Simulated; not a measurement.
TaCp2(NCO)2 (C12H10N2O2Ta). Total charge 0; doublet. Geometry PBE-D4/def2-SVP.

```xyz
27

Ta    0.0681   -0.0178    0.0057
C    -1.2941    1.8666   -0.5736
C    -0.1738    1.8611   -1.4677
C     0.9928    2.1572   -0.6830
C     0.5947    2.3319    0.6659
C    -0.8151    2.1333    0.7558
H    -2.3417    1.7537   -0.8691
H    -0.2016    1.7122   -2.5530
H     2.0227    2.1904   -1.0543
H     1.2687    2.5106    1.5106
H    -1.4217    2.2072    1.6662
C    -2.1747   -0.8530   -0.0286
C    -1.5610   -1.3435    1.1708
C    -0.5468   -2.2795    0.7728
C    -0.5322   -2.3524   -0.6422
C    -1.5189   -1.4581   -1.1565
H    -3.0399   -0.1844   -0.0706
H    -1.8439   -1.0971    2.2005
H     0.1372   -2.8072    1.4460
H     0.1723   -2.9383   -1.2423
H    -1.7561   -1.2961   -2.2146
N     1.6515   -0.6044   -1.1587
C     2.6333   -0.9456   -1.7804
O     3.5872   -1.2807   -2.4139
N     1.2928   -0.2471    1.6352
C     2.0386   -0.4256    2.5726
O     2.7619   -0.5936    3.5065
```

In the def2 sets Ta takes a core potential; there is no spin–orbit coupling. Single mean-field runs in def2-TZVP are fitted with def2-universal-jkfit. No other spin state of charge 0 was run.

(1) Estimate the α-spin orbital energies around the gap (eV) with PBE-D4/def2-SVP, r2SCAN-D4/def2-TZVP, PBE0-D4/def2-SVP, PBE0-D4/def2-TZVP, ωB97M-V/def2-TZVP.

Answers

(1) 
```tsv
orbital	PBE-D4/def2-SVP	r2SCAN-D4/def2-TZVP	PBE0-D4/def2-SVP	PBE0-D4/def2-TZVP	ωB97M-V/def2-TZVP
HOMO−9	-9.71	-10.13	-11.31	-11.31	-13.71
HOMO−8	-7.81	-8.08	-9.10	-9.08	-11.34
HOMO−7	-7.64	-7.93	-8.94	-8.94	-11.26
HOMO−6	-7.55	-7.84	-8.87	-8.87	-11.17
HOMO−5	-7.12	-7.46	-8.48	-8.51	-10.79
HOMO−4	-7.07	-7.41	-8.33	-8.34	-10.54
HOMO−3	-5.95	-6.30	-7.26	-7.31	-9.49
HOMO−2	-5.94	-6.27	-7.19	-7.22	-9.32
HOMO−1	-5.81	-6.09	-6.96	-6.97	-8.99
HOMO	-3.70	-3.99	-4.79	-4.79	-6.81
LUMO	-1.64	-1.55	-0.82	-0.85	1.11
LUMO+1	-1.50	-1.41	-0.66	-0.71	1.24
LUMO+2	-1.17	-1.07	-0.32	-0.37	1.27
LUMO+3	-0.95	-0.87	-0.10	-0.22	1.59
LUMO+4	-0.26	-0.17	0.65	0.33	1.96
LUMO+5	-0.17	-0.10	0.66	0.54	2.42
β HOMO	-5.78	-6.06	-6.94	-6.95	-8.97
β LUMO	-3.07	-2.94	-2.28	-2.29	-0.39
```

Wall times with 27 atoms in the input: PBE-D4/def2-SVP single point, 7 s; PBE0-D4/def2-SVP single point, 10 s; PBE0-D4/def2-TZVP single point, 10 s; r2SCAN-D4/def2-TZVP single point, 12 s; wB97M-V/def2-TZVP single point, 14 s. They ran on one NVIDIA H100 GPU, with 2 threads of AMD EPYC 7R13. Launch command: `dft run in.yaml --threads 2 --pin off --events-out ev --progress --plain --max-ram 22528MiB --backend cuda --devices 0, --max-vram 18GiB`. The times give a sense of scale, and aren't a controlled comparison. The hosts and some GPUs were shared, so the times are rough. The program was a development build.
